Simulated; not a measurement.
`COB(N)S` + `[CH3][Zr]([OH])([Cl])[O][SiH3]` → `NB(S)O[SiH3]` + `C[O][Zr]([CH3])([OH])[Cl]`  (redistribution)

Program: an electronic-structure code. Geometries: PBE0-D4/def2-TZVP. ΔE: electronic, gas phase. CCSD(T)/CBS is the MP2 limit (def2-TZVPP, def2-QZVPP) plus CCSD(T) − MP2 in def2-TZVPP, frozen cores. Functionals use def2-TZVPP. Elements past krypton have def2 core potentials. For Zr outer-core shells are correlated without core-valence functions, which leaves a few kJ/mol of doubt a bond. Each species was taken in one conformer, which may not be the lowest.

`COB(N)S`:

Cartesian coordinates in Å:
```
C -0.626 0.621 -1.424
O -0.181 0.810 -0.107
B 0.287 -0.186 0.700
N 0.693 0.165 1.996
S 0.426 -1.958 0.222
H -1.482 -0.062 -1.466
H -0.940 1.591 -1.810
H 0.171 0.234 -2.068
H 1.052 -0.487 2.667
H 0.641 1.116 2.317
H -0.040 -1.843 -1.028
```

`[CH3][Zr]([OH])([Cl])[O][SiH3]`:

Cartesian coordinates in Å:
```
C -0.387 -0.724 -2.105
Zr -0.130 0.889 -0.616
O 1.531 1.717 -1.044
Cl -1.992 2.339 -0.823
O -0.096 -0.001 1.094
Si -0.013 -0.690 2.579
H -0.401 -0.316 -3.123
H -1.332 -1.254 -1.940
H 0.427 -1.456 -2.048
H 2.352 2.199 -1.067
H 0.601 0.263 3.540
H -1.378 -1.046 3.044
H 0.818 -1.920 2.510
```

`NB(S)O[SiH3]`:

Cartesian coordinates in Å:
```
N 1.435 1.415 -0.312
B 0.652 0.328 0.094
S 1.195 -0.857 1.393
O -0.564 0.136 -0.499
Si -1.842 -0.886 -0.365
H 1.110 2.046 -1.024
H 2.340 1.633 0.059
H 2.367 -0.264 1.665
H -2.986 -0.151 0.229
H -1.502 -2.053 0.488
H -2.204 -1.347 -1.727
```

`C[O][Zr]([CH3])([OH])[Cl]`:

Cartesian coordinates in Å:
```
C -0.149 0.681 2.407
O 0.166 0.276 1.113
Zr 0.735 -0.119 -0.652
C -0.977 -1.198 -1.557
O 0.990 1.441 -1.728
Cl 2.603 -1.592 -0.663
H -1.153 0.338 2.674
H -0.121 1.772 2.487
H 0.565 0.259 3.122
H -0.751 -1.481 -2.592
H -1.196 -2.115 -0.998
H -1.884 -0.585 -1.568
H 1.172 2.322 -2.044
```

Problem. Is it downhill or uphill in electronic energy at CCSD(T)/CBS, and by how much? (Estimate.)

Solution. Computed: Uphill: ΔE = +11.2 kJ/mol.

Problem. What do these levels give: ωB97X-V, ωB97M-V, B2PLYP, HF/def2-TZVPP, CCSD/def2-TZVPP, CCSD(T)/def2-TZVPP? (Best estimate.)

Solution. Computed: ωB97X-V 10.9, ωB97M-V 11.2, B2PLYP 9.5, HF/def2-TZVPP 11.1, CCSD/def2-TZVPP 11.8, CCSD(T)/def2-TZVPP 11.5 kJ/mol.

Largest T1 diagnostic among the species: 0.016.

Wall times of runs on species here (11 to 13 atoms): PBE0-D4/def2-TZVPP single point (4 runs), 2.9 to 4.8 s each on 2 to 4 threads, plus one NVIDIA H100 GPU for 2 of the runs; wB97X-V/def2-TZVPP single point (4 runs), 4.8 to 10 s each on 2 to 4 threads, plus one NVIDIA H100 GPU for 2 of the runs; B97M-V/def2-TZVPP single point (2 runs), 9.5 to 11 s each on 2 to 4 threads; PBE0-D4/def2-TZVP vibrational analysis (2 runs), 53 s to 2.3 min each on 2 to 4 threads, plus one NVIDIA H100 GPU for one of the runs. They ran on AMD EPYC 7R13 or Arm Neoverse V1. The hosts and some GPUs were shared, and the program was a development build.
